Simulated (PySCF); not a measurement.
Al(F)(OH)(NH2) (AlFH₃NO), SMILES [NH2][Al]([OH])[F]. Heavy atoms are numbered as in [Al:1]([F:2])([OH:3])[NH2:5]. Hydrogens are named by the atom that carries them.

Coordinates come from a TPSSh-D3(BJ)/def2-SVP optimisation. Other conformers were not sampled.

Calculation: B3LYP/def2-TZVPD in PySCF.

Atomic charges (e), one atom of each kind:

```csv
atom,meta-Löwdin,IAO
Al1,1.29,1.41
F2,-0.56,-0.58
O3 (OH),-0.79,-0.84
H on O3,0.35,0.37
N5 (NH2),-0.76,-0.91
H on N5,0.24,0.28
```
